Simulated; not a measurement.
Results of a calculation; reference values are marked as such.
Coherent X-ray form factor from a spherical all-electron density. Level of theory: scalar-relativistic Kohn-Sham, revPBE, spin-polarised, spherical densities, point nucleus (a radial shooting solver on a logarithmic mesh with Libxc functionals).

| sin(theta)/lambda (1/angstrom) | f0 (electrons) |
|---|---|
| 0.05 | 90.633 |
| 0.1 | 87.156 |
| 0.15 | 82.715 |
| 0.2 | 78.075 |
| 0.25 | 73.581 |
| 0.3 | 69.383 |
| 0.4 | 62.054 |
| 0.5 | 55.976 |
| 0.6 | 50.791 |
| 0.8 | 42.334 |
| 1 | 35.882 |
| 1.25 | 29.677 |
| 1.5 | 24.733 |
| 2 | 17.902 |

The species is in the configuration that NIST lists as its ground one. Which atom or ion scatters so?

Answer. The neptunium ion Np+, [Rn] 5f4 6d1 7s1. Extrapolating in s^2 from the first two rows gives f0(0) = 91.8, near the electron count 92; among species with that count, the fall with angle is slower the higher Z, and the table is that of Z = 93; from so few rows the species is fixed only to a neighbour or two.

The run behind this took 0.44 s of wall time on one thread (processor not recorded).
